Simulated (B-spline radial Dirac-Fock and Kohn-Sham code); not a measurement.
**M4 emission of Md³⁺**

System: mendelevium as Md³⁺, configuration [Rn] 5f12.

The run's input, task.json:

```json
{"items": [{
  "Z": 101,
  "q": 3,
  "cfg": [[1, 0, 2], [2, 0, 2], [2, 1, 6], [3, 0, 2], [3, 1, 6], [3, 2, 10], [4, 0, 2], [4, 1, 6], [4, 2, 10], [4, 3, 14], [5, 0, 2], [5, 1, 6], [5, 2, 10], [5, 3, 12], [6, 0, 2], [6, 1, 6]],
  "A": 258,
  "rrms": 5.8921,
  "do": ["binding", "quiet", "decay"],
  "holes": ["K", "L1", "L2", "L3", "M1", "M2", "M3", "M4", "M5", "N1", "N2", "N3", "N4", "N5", "N6", "N7"]
}]}
```

Run with: `python xray_run.py task.json out`

The computed values come from a radial finite-basis atomic code: one-electron (LDA, Dirac) transition rates at Dirac-Fock energies.

```
 line  multipole  energy (eV)  rate (s⁻¹)  share (%)
M4-N2         E1       3065.3    2.03e+13       3.92
M4-N3         E1       3463.0    1.54e+12      0.297
M4-N6         E1            –    4.45e+14       85.7
M4-O2         E1       4502.5    5.03e+12      0.970
M4-O3         E1       4604.5    3.86e+11     0.0744
M4-P2         E1       4856.7    8.84e+11      0.170
M4-O6         E1       4887.6    4.57e+13       8.80
```

The listed lines hold 99.9 % of the radiative rate. A dash stands for an energy that rests on an unreliable hole state. The radiative width is 0.341 eV in the length form and 0.344 eV in the velocity form; the two differ because the transition energies are not eigenvalue differences of the potential that gave the orbitals.
